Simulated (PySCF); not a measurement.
C₃H₇Si, charge +1, singlet, at a GFN2-xTB geometry (a state made from the parent by changing its charge); HF/6-31G*, IEF-PCM(methanol) (PySCF).

Input for PySCF:
```python
from pyscf import gto, scf, solvent

mol = gto.M(
    atom='''
C     0.10356918   -1.24085052    0.52503153
C     1.21828014   -0.19107057    0.22537892
Si   -0.08537657    1.02288691   -0.43280626
C    -1.16365139   -0.46343032    0.05155500
H     0.05519672   -1.49141152    1.58048250
H     0.24949851   -2.15910723   -0.03586660
H     1.96268013   -0.53539793   -0.49213124
H     1.77010871    0.12635156    1.10982334
H    -0.19682549    2.35814373   -0.99778320
H    -1.89357284   -0.29256870    0.84246239
H    -1.70100141   -0.95431819   -0.75949220
''',
    basis='6-31g*',
    charge=1,
    verbose=4,
)

mf = scf.RHF(mol)
mf = mf.PCM()
mf.with_solvent.method = 'IEF-PCM'
mf.with_solvent.eps = 32.613
mf.with_solvent.vdw_scale = 1.1
mf.kernel()
```

Output, abridged:

```
PySCF version 2.14.0

[INPUT] verbose = 4
[INPUT] num. atoms = 11
[INPUT] num. electrons = 38
[INPUT] charge = 1
[INPUT] spin (= nelec alpha-beta = 2S) = 0
[INPUT] symmetry False subgroup None
[INPUT] Mole.unit = angstrom
[INPUT] Symbol           X                Y                Z      unit          X                Y                Z       unit  Magmom
[INPUT]  1 C      0.103569180000  -1.240850520000   0.525031530000 AA    0.195717385146  -2.344867644324   0.992165798461 Bohr   0.0
[INPUT]  2 C      1.218280140000  -0.191070570000   0.225378920000 AA    2.302215807597  -0.361071047765   0.425904433050 Bohr   0.0
[INPUT]  3 Si    -0.085376570000   1.022886910000  -0.432806260000 AA   -0.161338334755   1.932976116303  -0.817885296397 Bohr   0.0
[INPUT]  4 C     -1.163651390000  -0.463430320000   0.051555000000 AA   -2.198982431569  -0.875756382620   0.097424830352 Bohr   0.0
[INPUT]  5 H      0.055196720000  -1.491411520000   1.580482500000 AA    0.104306683774  -2.818359311821   2.986679069668 Bohr   0.0
[INPUT]  6 H      0.249498510000  -2.159107230000  -0.035866600000 AA    0.471483852387  -4.080121338268  -0.067778051019 Bohr   0.0
[INPUT]  7 H      1.962680130000  -0.535397930000  -0.492131240000 AA    3.708927915826  -1.011755455359  -0.929993260943 Bohr   0.0
[INPUT]  8 H      1.770108710000   0.126351560000   1.109823340000 AA    3.345020672607   0.238769843812   2.097262159250 Bohr   0.0
[INPUT]  9 H     -0.196825490000   2.358143730000  -0.997783200000 AA   -0.371946270433   4.456245812060  -1.885536979692 Bohr   0.0
[INPUT] 10 H     -1.893572840000  -0.292568700000   0.842462390000 AA   -3.578334064515  -0.552874715620   1.592023187347 Bohr   0.0
[INPUT] 11 H     -1.701001410000  -0.954318190000  -0.759492200000 AA   -3.214426802399  -1.803400014791  -1.435232251743 Bohr   0.0

nuclear repulsion = 158.002696669051
number of shells = 40
number of NR pGTOs = 160
number of NR cGTOs = 74
basis = 6-31g*
ecp = {}

******** <class 'pyscf.solvent._attach_solvent.PCMRHF'> ********
method = PCMRHF
initial guess = minao
damping factor = 0
level_shift factor = 0
DIIS = <class 'pyscf.scf.diis.CDIIS'>
diis_start_cycle = 1
diis_space = 8
diis_damp = 0
SCF conv_tol = 1e-09
SCF conv_tol_grad = None
SCF max_cycles = 50
direct_scf = True
direct_scf_tol = 1e-13
******** <class 'pyscf.solvent.pcm.PCM'> (In testing) ********

WARN: PCM is an experimental feature. It is still in testing.
Features and APIs may be changed in the future.

lebedev_order = 29 (302 grids per sphere)
eps = 32.613
frozen = False
Set gradient conv threshold to 3.16228e-05
Initial guess from minao.
PCM E_diel = -0.000739687999571118
Solvent Energy = -0.000739687999571118
init E= -407.099571959479
  HOMO = -0.27690151781647  LUMO = -0.042554824446714  gap/eV = 6.37690
PCM E_diel = -0.105700852357734
Solvent Energy = -0.105700852357734
cycle= 1 E= -406.3187029867  delta_E= 0.781  |g|= 0.371  |ddm|=  2.7
  HOMO = -0.482020278095933  LUMO = -0.0359784913933194  gap/eV = 12.13742
PCM E_diel = -0.0997659743153018
Solvent Energy = -0.0997659743153018
cycle= 2 E= -406.377531241491  delta_E= -0.0588  |g|= 0.101  |ddm|= 0.632
  HOMO = -0.439130159215291  LUMO = 0.00518152552230777  gap/eV = 12.09034
PCM E_diel = -0.100326490921886
Solvent Energy = -0.100326490921886
cycle= 3 E= -406.381501720982  delta_E= -0.00397  |g|= 0.0363  |ddm|= 0.135
  HOMO = -0.448777604878717  LUMO = 0.0038956797858285  gap/eV = 12.31787
PCM E_diel = -0.100163892327644
Solvent Energy = -0.100163892327644
cycle= 4 E= -406.381982492923  delta_E= -0.000481  |g|= 0.00738  |ddm|= 0.0461
  HOMO = -0.449061685840992  LUMO = 0.00271354036778071  gap/eV = 12.29343
PCM E_diel = -0.100119954768519
Solvent Energy = -0.100119954768519
cycle= 5 E= -406.382015158667  delta_E= -3.27e-05  |g|= 0.00213  |ddm|= 0.0126
  HOMO = -0.449172563713506  LUMO = 0.00284428274783766  gap/eV = 12.30000
PCM E_diel = -0.100114732955032
Solvent Energy = -0.100114732955032
cycle= 6 E= -406.382019070792  delta_E= -3.91e-06  |g|= 0.000576  |ddm|= 0.00463
  HOMO = -0.449115529709264  LUMO = 0.00290058660669512  gap/eV = 12.29999
PCM E_diel = -0.100102227934004
Solvent Energy = -0.100102227934004
cycle= 7 E= -406.38201944718  delta_E= -3.76e-07  |g|= 0.000137  |ddm|= 0.00171
  HOMO = -0.449104387441956  LUMO = 0.00291595089394381  gap/eV = 12.30010
PCM E_diel = -0.100097828879823
Solvent Energy = -0.100097828879823
cycle= 8 E= -406.382019463448  delta_E= -1.63e-08  |g|= 3.17e-05  |ddm|= 0.000386
  HOMO = -0.449097395856011  LUMO = 0.00291761049215244  gap/eV = 12.29995
PCM E_diel = -0.10009701352883
Solvent Energy = -0.10009701352883
cycle= 9 E= -406.382019464093  delta_E= -6.45e-10  |g|= 1.13e-05  |ddm|= 6.75e-05
  HOMO = -0.449098620919317  LUMO = 0.00291713172252361  gap/eV = 12.29998
PCM E_diel = -0.100096696014
Solvent Energy = -0.100096696014
Extra cycle  E= -406.382019464175  delta_E= -8.27e-11  |g|= 4.87e-06  |ddm|= 2.47e-05
converged SCF energy = -406.382019464175
```
